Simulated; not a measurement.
Values are calculated unless marked as measured or tabulated.
Species: Pa42+. Configuration: [Kr] 4d10 4f3.

Level of theory: non-relativistic Kohn-Sham, LB94 model potential, spin-polarised, spherical densities, point nucleus; open shells are filled with parallel spins first (spin-orbit coupling, left out, can overturn this in heavy ions); relativity is left out, which matters for an element this heavy (a radial shooting solver on a logarithmic mesh with Libxc functionals).

Energy parts (eV):
part                   energy
kinetic             652157.74
electron-nucleus  -1455432.80
Hartree             161313.86
(The LB94 potential has no energy functional, so no total or exchange-correlation energy is given.)

Orbitals (lengths in bohr, moments of r in powers of bohr):
\begin{tabular}{lrrr}
orbital & occ. & eigenvalue (eV) & <r^2> \\ \hline
1s up & 1 & -100194.7 & 0.0003683 \\
1s down & 1 & -100194.7 & 0.0003683 \\
2s up & 1 & -18814.16 & 0.005659 \\
2s down & 1 & -18814.42 & 0.005659 \\
2p up & 3 & -18260.67 & 0.004154 \\
2p down & 3 & -18260.85 & 0.004154 \\
3s up & 1 & -6026.210 & 0.03361 \\
3s down & 1 & -6024.643 & 0.03357 \\
3p up & 3 & -5758.924 & 0.03064 \\
3p down & 3 & -5757.712 & 0.03060 \\
3d up & 5 & -5259.673 & 0.02318 \\
3d down & 5 & -5259.206 & 0.02316 \\
4s up & 1 & -2628.355 & 0.1365 \\
4s down & 1 & -2622.235 & 0.1368 \\
4p up & 3 & -2504.991 & 0.1347 \\
4p down & 3 & -2498.776 & 0.1350 \\
4d up & 5 & -2279.809 & 0.1279 \\
4d down & 5 & -2273.402 & 0.1281 \\
4f up & 3 & -1988.875 & 0.1066 \\
4f down & 0 & -1982.800 & 0.1067 \\
\end{tabular}

The highest occupied level is 4f up at -1988.9 eV. Summed over all electrons, <r^2> = 3.202 bohr^2, which gives a Langevin (diamagnetic) susceptibility term of -2.54 x 10^-6 cm^3/mol.

The run behind this took 0.16 s (wall time) on one thread (processor not recorded).
